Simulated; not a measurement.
PBE against B3LYP (VWN5) for Al(OH)2, multiplicity 2. Each level is taken at its own relaxed geometries (where no basis is named, def2-TZVP; DFT functionals carry a dispersion term only where D3 is named).

The structure compared is the lowest at B3LYP (VWN5) among those that both levels reach and that pass the checks made (modes over 15 cm⁻¹, clear bonding, no singlet with degenerate open orbitals and, where defined, T1 under 0.022 for singlets or 0.03 for open shells and <S²> within 0.1 of the pure value). Its geometry at B3LYP (VWN5):

```xyz
5

Al    -0.1699     0.5174    -0.1153
O      1.2133    -0.1593    -0.8474
H      1.7534     0.3151    -1.4821
O     -1.0037    -0.4781     0.9896
H     -1.7929    -0.1951     1.4553
```
Charge 0, spin multiplicity 2.

```tsv
quantity	PBE	B3LYP (VWN5)	PBE − B3LYP (VWN5)
[OH][Al][OH] (Cs) above [OH][Al][OH] (C2v) [another conformation, H–O–Al–O torsions 0/180° against 180°] (kcal/mol)	0.5	0.2	+0.3
mean O–Al bond (Å)	1.720	1.705	+0.015
mean O–H bond (Å)	0.968	0.959	+0.009
highest mode (cm⁻¹)	3788	3893	-105
harmonic zero-point energy (kcal/mol)	16.02	16.39	-0.37
```

Energy differences are electronic, without zero-point terms. The ab initio and DFT runs are unrestricted. Only some starts were tried; other isomers or loose complexes may lie lower. Modes are matched by rank, not by symmetry. 

B3LYP (VWN5) is itself an approximate functional, so these are differences between two approximations. Differences are taken before rounding.
Like structures have the same bonds, angles within 12° and torsions within 30°; open shells and d-metal species must also agree within 0.045 Å and 12 % in the top mode, and such a diatomic may not be both longer by over 0.015 Å and stiffer by over 3 % at one level, to screen out the grossest mismatches of electronic state.
Bonds are judged by distance (1.2 times the sum of covalent radii, 1.32 for bridging hydrogen, 1.5 where pieces are held stiffly; atoms across a flat four-ring of two O, N, S or halogen bridges, and doubly bridged s-block atoms, are not joined).
